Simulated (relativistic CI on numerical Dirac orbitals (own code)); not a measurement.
**Forbidden transitions in Fm94+**

Computed by Dirac-Coulomb-Breit CI, separate exchange-only KLI orbitals for each configuration, model QED, unscaled Slater integrals (own radial code, finite nucleus).

CI space (outside the closed core 1s2): 2s2 2p2, 2s 2p3, 2p4, 2s2 2p 3s, 2s2 2p 3p, 2s2 2p 3d, 2p3 3s, 2p3 3p, 2p3 3d, 2s 2p2 3s, 2s 2p2 3p, 2s 2p2 3d, 2s2 2p 4s, 2s2 2p 4p, 2s2 2p 4d, 2s2 2p 4f, 2s2 3s2, 2s2 3s 3p, 2s2 3s 3d, 2s2 2p 5s, 2s2 3p2, 2s2 2p 5p, 2s2 2p 5d, 2s2 2p 5f, 2s2 2p 5g, 2s2 3p 3d, 2s 2p2 4s, 2s 2p 3s2, 2s2 3d2, 2s 2p2 4p, 2s 2p2 4d, 2s 2p2 4f, 2s 2p 3s 3p, 2s 2p 3s 3d, 2s 2p 3p2, 2s 2p 3p 3d. Levels of other configurations are missing.

```
λ vac (nm)             Lower                  Upper  Type   A (s⁻¹)  E lower (eV)  E upper (eV)
   0.03709  2s2 2p2 3P_0 [1]   2s2 2p 5f 3F_2 [172]    E2  2.74e+13           0.0       33428.3
   0.04011  2s2 2p2 1D_2 [3]   2s 2p2 4d 3G_4 [268]    E2  1.49e+13        6097.5       37008.9
   0.04031  2s2 2p2 3P_1 [2]   2s2 2p 4f 3D_1 [241]    E2  2.82e+13        6083.2       36843.7
   0.04033  2s2 2p2 1D_2 [3]   2s2 2p 4f 3G_4 [240]    E2  3.05e+13        6097.5       36838.3
   0.04049  2s 2p3 3P°_2 [4]  2s 2p2 4f 3P°_0 [310]    E2  3.82e+13        6597.2       37214.4
   0.04050  2s 2p3 3P°_2 [4]  2s 2p2 4f 3D°_1 [309]    E2  3.49e+13        6597.2       37212.5
   0.04050  2s2 2p2 3P_0 [1]    2s2 2p 4f 3F_2 [92]    E2  3.74e+13           0.0       30612.7
   0.04050  2s 2p3 3P°_2 [4]  2s 2p2 4f 3D°_2 [308]    E2  2.93e+13        6597.2       37209.1
   0.04083  2s 2p3 3P°_2 [4]  2s 2p2 4p 3F°_4 [256]    E2  5.07e+12        6597.2       36963.4
   0.04527  2s2 2p2 3P_1 [2]   2s2 2p 5f 3D_3 [174]    E2  2.36e+13        6083.2       33469.3
   0.04530  2s2 2p2 1D_2 [3]   2s2 2p 5f 3G_4 [173]    E2  2.75e+13        6097.5       33469.2
   0.04924  2s2 2p2 3P_1 [2]   2s 2p2 3d 3D_3 [146]    E2  4.78e+13        6083.2       31263.1
   0.04928  2s2 2p2 1D_2 [3]   2s 2p2 3d 3F_4 [145]    E2  5.51e+13        6097.5       31257.3
   0.04932  2s 2p3 3P°_2 [4]     2p3 3d 3F°_4 [157]    E2  8.34e+13        6597.2       31737.6
   0.04947  2s2 2p2 1D_2 [3]   2s 2p2 3d 1D_2 [138]    E2  9.44e+13        6097.5       31161.7
   0.04949  2s2 2p2 3P_0 [1]    2s 2p2 3d 3D_2 [39]    E2  1.10e+14           0.0       25052.3
   0.04964  2s2 2p2 1D_2 [3]   2s 2p2 3d 5D_4 [127]    E2  3.39e+12        6097.5       31072.4
   0.05005  2s2 2p2 3P_1 [2]   2s 2p2 3d 3D_1 [119]    E2  5.10e+13        6083.2       30856.4
   0.05006  2s 2p3 3P°_2 [4]     2p3 3d 3P°_0 [156]    E2  8.59e+13        6597.2       31365.3
   0.05008  2s 2p3 3P°_2 [4]     2p3 3d 3D°_1 [155]    E2  7.79e+13        6597.2       31352.8
   0.05009  2s2 2p2 1D_2 [3]   2s 2p2 3d 3G_3 [118]    E2  2.15e+13        6097.5       30847.4
   0.05010  2s 2p3 3P°_2 [4]     2p3 3d 3F°_3 [154]    E2  3.53e+13        6597.2       31346.7
   0.05012  2s 2p3 3P°_2 [4]     2p3 3d 3D°_2 [153]    E2  5.70e+13        6597.2       31335.3
   0.05024  2s2 2p2 3P_2 [6]   2s 2p2 3d 3F_4 [251]    E2  9.96e+13       12253.2       36929.6
   0.05035  2s2 2p2 1D_2 [3]   2s 2p2 3d 3G_4 [103]    E2  7.41e+13        6097.5       30724.1
   0.05036  2s2 2p2 3P_0 [1]    2s 2p2 3d 3D_2 [37]    E2  6.32e+13           0.0       24619.7
   0.05037  2s2 2p2 3P_1 [2]   2s2 2p 4f 3D_3 [102]    E2  6.97e+13        6083.2       30695.7
   0.05038  2s 2p3 1P°_1 [5]     2p3 3d 3F°_3 [154]    E2  5.04e+13        6734.8       31346.7
   0.05040  2s 2p3 1P°_1 [5]     2p3 3d 3D°_2 [153]    E2  2.66e+13        6734.8       31335.3
   0.05041  2s2 2p2 1D_2 [3]   2s2 2p 4f 3G_4 [100]    E2  3.21e+13        6097.5       30693.7
   0.05041  2s 2p3 5S°_2 [8]  2s 2p2 4f 5D°_4 [311]    E2  4.96e+13       12649.6       37243.8
   0.05046  2s 2p3 3P°_2 [4]  2s 2p2 4f 3F°_4 [139]    E2  4.45e+13        6597.2       31170.1
   0.05046  2s2 2p2 1S_0 [7]   2s2 2p 4f 1D_2 [247]    E2  3.33e+13       12353.4       36925.1
   0.05073  2s 2p3 1P°_1 [5]  2s 2p2 4f 3F°_3 [140]    E2  3.12e+13        6734.8       31172.6
   0.05131  2s2 2p2 1D_2 [3]    2s2 2p 3p 3P_2 [75]    E2  8.01e+12        6097.5       30263.4
   0.05137  2s 2p3 5S°_2 [8]  2s 2p2 3p 5D°_4 [231]    E2  8.25e+12       12649.6       36783.8
   0.05138  2s2 2p2 3P_1 [2]    2s2 2p 3p 3D_3 [73]    E2  7.47e+12        6083.2       30215.3
   0.05140  2s2 2p2 1D_2 [3]    2s2 2p 3p 1P_1 [74]    E2  1.08e+13        6097.5       30217.2
   0.05141  2s2 2p2 1D_2 [3]    2s2 2p 3p 3D_3 [73]    E2  4.96e+12        6097.5       30215.3
   0.05158  2s2 2p2 3P_0 [1]    2s2 2p 3p 3D_2 [28]    E2  9.60e+12           0.0       24035.7
   0.05166  2s 2p3 3P°_2 [4]   2s 2p2 3p 3F°_4 [89]    E2  9.32e+12        6597.2       30599.5
   0.06903  2s2 2p2 3P_2 [6]    2s2 2p 3p 3D_3 [73]    E2  7.40e+12       12253.2       30215.3
   0.06912  2s2 2p2 1D_2 [3]    2s2 2p 3p 3D_2 [28]    E2  6.47e+12        6097.5       24035.7
   0.06924  2s 2p3 3D°_3 [9]   2s 2p2 3p 3F°_4 [89]    E2  6.03e+12       12693.9       30599.5
   0.07662  2s2 2p2 3P_2 [6]    2s2 2p 3p 3D_2 [43]    E2  1.17e+13       12253.2       28434.3
```

Terms are leading LS components. Brackets give the number of a level in order of energy, since labels repeat. The list gives strong lines, with weight on those to low levels, among the lowest 382 of 791 levels, so that lines to higher ones, which can be the strongest, are missing. Levels whose partners in the same complex of configurations lie outside the list can be far off, and so can their lines. Rates are taken at the computed energies, electric ones in the length gauge.

At this charge energies of transitions that change n are usually good to better than 1 %, and those within a shell (Δn = 0) to a few per cent.

LS names give the leading component of a level, which can be under half, so a name can repeat, a term be missing and a line seem to break the LS rules.

The calculation behind this took 6.5 s on one thread (processor not recorded).
